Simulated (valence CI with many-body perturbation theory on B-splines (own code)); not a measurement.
# Mt LXXVI: calculated level list

Level of theory: valence CI with perturbative core correlation (CI+MBPT): six valence electrons over a frozen Dirac-Fock core [Ar] 3d10, a basis of 9 s, 9 p, 8 d, 6 f, 3 g, 1 h functions for each j, with the one-electron correlation potential Σ1 (screened to all orders), the two-electron term Σ2, the three-electron term Σ3, Breit, model QED; selected single and double excitations, second order for the rest, scaled by the run's own slope (own B-spline code, finite nucleus).

The last digits are not significant, and no measured levels were compared; by estimate large intervals hold to a few tenths of a per cent, small ones and those within an open d or f shell to about a per cent. Among the levels kept, up to 890 cm⁻¹ of a level comes from second order outside the variational space, and about a tenth of that is noise between levels of different J, which matters for small intervals.

Levels 1 to 45 of 47, with energies above the lowest level, (4s^2 4p1/2^2 4p3/2^2) J=2. "Leading %" is the weight of the configuration and term that name the level; weights of strongly mixed levels are sums over their largest components and can fall short, so below about 35 % the name and the second component can differ from the true leading terms, or belong to a minority configuration. In the jj column 3d3/2^4 stands for four electrons in 3d with j = 3/2. Lifetimes count E1, E2, E3, M1 and M2 decay at the calculated energies, and are blank where another channel may lead or the interval is too uncertain; long ones can be off by a factor of two.

```
No.  Configuration  Term  J  E (Ry)  Leading %                        Leading jj  Lifetime     Second component
  1         4s²4p⁴    ³P  2   0.000         67      4s^2 4p1/2^2 4p3/2^2 (100 %)                 33 % 4s²4p⁴ ¹D
  2         4s²4p⁴    ¹S  0   1.134         66      4s^2 4p1/2^2 4p3/2^2 (100 %)   82.5 ms       34 % 4s²4p⁴ ³P
  3       4s²4p³4d   ³D°  2  21.058         33  4s^2 4p1/2^2 4p3/2 4d3/2 (100 %)   20.0 ps    19 % 4s²4p³4d ³F°
  4       4s²4p³4d   ³P°  0  21.453         65  4s^2 4p1/2^2 4p3/2 4d3/2 (100 %)    15.2 s    24 % 4s²4p³4d ⁵D°
  5       4s²4p³4d   ³D°  1  21.576         36  4s^2 4p1/2^2 4p3/2 4d3/2 (100 %)   8.54 ps    28 % 4s²4p³4d ³P°
  6       4s²4p³4d   ³F°  3  21.596         27   4s^2 4p1/2^2 4p3/2 4d3/2 (99 %)   60.2 ps    22 % 4s²4p³4d ³G°
  7       4s²4p³4d   ³F°  4  32.054         52  4s^2 4p1/2^2 4p3/2 4d5/2 (100 %)   58.9 ns    23 % 4s²4p³4d ⁵D°
  8       4s²4p³4d   ³D°  2  32.695         34   4s^2 4p1/2^2 4p3/2 4d5/2 (99 %)    834 fs    22 % 4s²4p³4d ³P°
  9       4s²4p³4d   ³D°  3  33.925         47   4s^2 4p1/2^2 4p3/2 4d5/2 (99 %)    303 fs    15 % 4s²4p³4d ¹F°
 10       4s²4p³4d   ³D°  1  34.445         32   4s^2 4p1/2^2 4p3/2 4d5/2 (99 %)    480 fs    29 % 4s²4p³4d ³P°
 11      4s²4p²4d²    ³F  2  42.539         41      4s^2 4p1/2^2 4d3/2^2 (100 %)   7.18 ps    21 % 4s²4p²4d² ⁵G
 12      4s²4p²4d²    ³P  0  43.759         59      4s^2 4p1/2^2 4d3/2^2 (100 %)   5.73 ps    24 % 4s²4p²4d² ⁵D
 13      4s²4p²4d²    ³F  3  53.932         30   4s^2 4p1/2^2 4d3/2 4d5/2 (90 %)    830 fs    18 % 4s²4p²4d² ⁵G
 14      4s²4p²4d²    ¹G  4  54.144         20   4s^2 4p1/2^2 4d3/2 4d5/2 (76 %)   2.06 ps    17 % 4s²4p²4d² ³H
 15      4s²4p²4d²    ³F  2  54.472         20   4s^2 4p1/2^2 4d3/2 4d5/2 (92 %)    627 fs    15 % 4s²4p²4d² ³P
 16      4s²4p²4d²    ³P  1  54.859         38  4s^2 4p1/2^2 4d3/2 4d5/2 (100 %)    505 fs    30 % 4s²4p²4d² ⁵D
 17       4s²4p³4f    ³F  3  55.947         30   4s^2 4p1/2^2 4p3/2 4f5/2 (90 %)    460 fs     18 % 4s²4p³4f ³G
 18       4s²4p³4f    ³F  2  56.246         34   4s^2 4p1/2^2 4p3/2 4f5/2 (89 %)    582 fs     19 % 4s²4p³4f ³D
 19       4s²4p³4f    ³D  1  56.518         59   4s^2 4p1/2^2 4p3/2 4f5/2 (98 %)    678 fs     23 % 4s²4p³4f ⁵F
 20       4s²4p³4f    ³G  4  57.103         23   4s^2 4p1/2^2 4p3/2 4f5/2 (73 %)    305 fs     15 % 4s²4p³4f ³H
 21         4s²4p⁴    ³P  1  58.673         98         4s^2 4p1/2 4p3/2^3 (98 %)   23.0 ps                     
 22         4s²4p⁴    ¹D  2  59.246         65         4s^2 4p1/2 4p3/2^3 (96 %)   9.33 ps       32 % 4s²4p⁴ ³P
 23       4s²4p³4f    ³G  5  59.715         52  4s^2 4p1/2^2 4p3/2 4f7/2 (100 %)   1.23 ps     23 % 4s²4p³4f ⁵F
 24       4s²4p³4f    ³F  3  59.750         33   4s^2 4p1/2^2 4p3/2 4f7/2 (99 %)   1.35 ps     21 % 4s²4p³4f ³D
 25       4s²4p³4f    ³F  4  59.885         45   4s^2 4p1/2^2 4p3/2 4f7/2 (91 %)   1.38 ps     17 % 4s²4p³4f ¹G
 26       4s²4p³4f    ¹D  2  60.739         28   4s^2 4p1/2^2 4p3/2 4f7/2 (97 %)   1.38 ps     20 % 4s²4p³4f ³F
 27      4s²4p²4d²    ³F  4  66.362         32       4s^2 4p1/2^2 4d5/2^2 (96 %)    247 fs    12 % 4s²4p²4d² ⁵D
 28      4s²4p²4d²    ³P  2  66.664         22       4s^2 4p1/2^2 4d5/2^2 (98 %)    259 fs    15 % 4s²4p²4d² ³F
 29      4s²4p²4d²    ³P  0  67.748         62       4s^2 4p1/2^2 4d5/2^2 (99 %)    260 fs    20 % 4s²4p²4d² ¹S
 30          4s4p⁵   ³P°  2  74.137         94         4s 4p1/2^2 4p3/2^3 (94 %)   94.3 fs                     
 31          4s4p⁵   ¹P°  1  75.689         55         4s 4p1/2^2 4p3/2^3 (86 %)   50.1 fs       31 % 4s4p⁵ ³P°
 32     4s²4p²4d4f   ³H°  4  76.487         41   4s^2 4p1/2^2 4d3/2 4f5/2 (99 %)   9.79 ps  23 % 4s²4p²4d4f ⁵I°
 33     4s²4p²4d4f   ³F°  2  76.946         38   4s^2 4p1/2^2 4d3/2 4f5/2 (98 %)    834 fs  11 % 4s²4p²4d4f ¹D°
 34     4s²4p²4d4f   ³G°  3  77.834         38   4s^2 4p1/2^2 4d3/2 4f5/2 (96 %)    390 fs  16 % 4s²4p²4d4f ⁵H°
 35     4s²4p²4d4f   ³D°  1  78.606         35   4s^2 4p1/2^2 4d3/2 4f5/2 (95 %)    518 fs  11 % 4s²4p²4d4f ¹P°
 36       4s²4p³4d   ³F°  2  79.114         44   4s^2 4p1/2 4p3/2^2 4d3/2 (98 %)   18.4 ps    29 % 4s²4p³4d ⁵D°
 37       4s²4p³4d   ⁵D°  1  79.155         42   4s^2 4p1/2 4p3/2^2 4d3/2 (93 %)    438 fs    39 % 4s²4p³4d ³D°
 38       4s²4p³4d   ⁵D°  0  79.232         55   4s^2 4p1/2 4p3/2^2 4d3/2 (99 %)   9.30 ps    23 % 4s²4p³4d ³P°
 39       4s²4p³4d   ³G°  3  79.640         36   4s^2 4p1/2 4p3/2^2 4d3/2 (97 %)   1.44 ps    25 % 4s²4p³4d ³F°
 40       4s²4p³4d   ³G°  4  80.020         50   4s^2 4p1/2 4p3/2^2 4d3/2 (99 %)    303 ps    38 % 4s²4p³4d ¹G°
 41       4s²4p³4d   ³F°  2  80.774         69   4s^2 4p1/2 4p3/2^2 4d3/2 (99 %)    634 fs    19 % 4s²4p³4d ¹D°
 42     4s²4p²4d4f   ³G°  4  80.824         23   4s^2 4p1/2^2 4d3/2 4f7/2 (99 %)   1.41 ps   9 % 4s²4p²4d4f ¹G°
 43     4s²4p²4d4f   ³F°  3  81.224         25   4s^2 4p1/2^2 4d3/2 4f7/2 (98 %)   1.24 ps  11 % 4s²4p²4d4f ³D°
 44     4s²4p²4d4f   ³H°  5  81.451         28   4s^2 4p1/2^2 4d3/2 4f7/2 (97 %)   1.57 ps  14 % 4s²4p²4d4f ³I°
 45     4s²4p²4d4f   ³P°  2  81.711         25   4s^2 4p1/2^2 4d3/2 4f7/2 (99 %)   1.23 ps  10 % 4s²4p²4d4f ³D°
```

The ionisation energy to 4s²4p³ ²P°3/2 of the next ion comes out as 6036.6 eV (NIST: 6030 ± 100 eV (theoretical)). All 47 levels together are meant to be complete up to 82.280 Ry.

The run behind this took 12 min on one thread of Intel Xeon at 2.3 GHz. The host was shared with other jobs.
